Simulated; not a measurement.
CH5FOSSi can be A, `CO[SiH](F)S`, or B, `OC(F)[SiH2]S`.

Program: an electronic-structure code. Geometries: PBE0-D4/def2-TZVP. ΔE: electronic, gas phase. CCSD(T)/CBS is the MP2 limit (def2-TZVPP, def2-QZVPP) plus CCSD(T) − MP2 in def2-TZVPP, frozen cores. DFT in def2-TZVPP. B3LYP here is the variant with VWN-RPA as its local correlation; programs differ in this. One conformer a species, not always the lowest.

**Question.** Which is lower in electronic energy at CCSD(T)/CBS, and by how much? (Best estimate.)

**Answer.** Computed: A, by 75.2 kcal/mol.

**Question.** Give E(B) − E(A) in kcal/mol with HF/def2-TZVPP, B3LYP, B3LYP-D4, PBE-D4, r2SCAN-D4, CCSD(T)/def2-TZVPP, ωB97M-V. (Best estimate.)

**Answer.** The calculation gave: HF/def2-TZVPP 80.6, B3LYP 73.2, B3LYP-D4 72.7, PBE-D4 65.8, r2SCAN-D4 72.1, CCSD(T)/def2-TZVPP 74.2, ωB97M-V 72.6. None reverses the order clearly.

Largest T1 diagnostic: 0.012.

From PBE to PBE0 (25 % exact exchange), in def2-TZVPP and without D4, E(B) − E(A) moves by +3.5 kcal/mol. In def2-TZVPP, CCSD(T) changes the Hartree–Fock value by −6.4 kcal/mol (the triples alone add −1.4 kcal/mol) and MP2 changes it by −3.7 kcal/mol.

Wall times of runs on species here (10 atoms): PBE-D4/def2-TZVPP single point (2 runs), 2 to 2.8 s each; PBE0-D4/def2-TZVP vibrational analysis, 2.4 min. They ran on 4 threads of Arm Neoverse V2 or Intel Xeon at 2.8 GHz. The hosts were shared, and the program was a development build.
